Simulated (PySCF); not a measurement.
## Checking a proposed structure

A compound C5H8O2Si gives the data below (simulated from a calculation) and was assigned the structure `CC#CCC(=O)O[SiH3]`.

¹³C{¹H} NMR (computed): δ 176.3 (C), 114.2 (C), 82.3 (C), 24.5 (CH3), 6.0 (CH3).

¹H NMR (400 MHz, computed): δ 5.12 (s, 2H), 2.13 (s, 3H), 2.11 (s, 3H).

- NMR shieldings at PBE0/pcSseg-1/GIAO
- geometry from GFN2-xTB
- program: PySCF 2.14
- fast rotation and ring inversion assumed for equivalent nuclei, single conformer, in vacuum, non-relativistic

Chemical shifts δ = σref − σ; TMS for ¹H (σ = 31.72 ppm), ¹³C (σ = 186.93 ppm), all at this level.

(1) Compare with the shifts computed for the proposed structure, pairing carbons in order of shift.

(2) Which isomer fits?

## Answers

(1) Numbering as in the mapped SMILES `[CH3:1][C:2]#[C:3][CH2:4][C:5](=[O:6])[O:7][SiH3:8]`. Each H is labelled by its parent atom.

```
atom  computed for proposal  given list  difference
  C5                  174.7       176.3        -1.6
  C2                   86.7       114.2       -27.5
  C3                   78.4        82.3        -3.9
  C4                   30.4        24.5        +5.9
  C1                    4.8         6.0        -1.2
```

The rms difference is 12.7 ppm and the largest -27.5 ppm at C2 (alkyne carbon). The carbon types in order of shift don't match either: C, C, C, CH2, CH3 for the proposal against C, C, C, CH3, CH3 in the data. The proposal doesn't fit.

(2) SMILES CC#C[SiH2]OC(C)=O.

- Carbon types of the structure: 3 × C, 2 × CH3, leaving 2 H on heteroatoms.
- δC 176.3: carbonyl carbon.
- δC 114.2, 82.3: alkyne carbon.
- δC 6.0: propargylic methyl carbon; saturated and bonded to C and H only.
- δH 2.13: hydrogen on a methyl carbon α to a carbonyl; α to C=O.

Other isomers checked: CC#CC(=O)C[SiH2]O (rms 12.9 ppm); C#CC(=O)O[SiH](C)C (rms 20.7 ppm).

This is the structure that produced the data.

Shifts are as computed. Against solution values, carbons near 30 ppm lie about +3 ppm off and those near 130 ppm about +5 ppm. Of 1309 compounds with measured shifts, 239 miss one by over three times the rms of a fit or turn the order of signals round; such compounds aren't used in these exercises. No couplings were computed; multiplicities are counted from neighbouring protons, with m where these are inequivalent, close in shift, in a saturated or five-membered ring or joined by F or P, and br s for small geminal =CH2 splittings.

Timing: 4 timed runs behind this (PBE0/pcSseg-1 NMR shielding; inputs of 16 atoms) took 30 to 75 s of wall time each, on one thread of various Arm Neoverse and Intel Xeon processors. The hosts were shared, so the times are rough.
